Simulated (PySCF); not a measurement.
PySCF input:

```python
from pyscf import gto, scf, dft

mol = gto.M(
    atom='''
    Br   -0.00000000   -0.00000000   -1.72518901
    H     0.00000000    0.00000000    0.00000000
    Br    0.00000000    0.00000000    1.72518901
    ''',
    basis='def2-tzvpd',
    charge=-1,
    spin=0,
    verbose=4,
)

mf = dft.RKS(mol, xc='bp86').density_fit(auxbasis='def2-universal-jkfit')
mf.grids.level = 3
mf.conv_tol = 1e-9
mf.max_cycle = 100
mf.max_memory = 1500
mf.kernel()
if not mf.converged:
    mf = mf.newton()
    mf.kernel(mf.make_rdm1())
mf.analyze()
```

**Question.** Which total energy does the run end on?

**Answer.** -5149.59017 Eh (BP86/def2-TZVPD).

It need not be the lowest isomer of its formula.
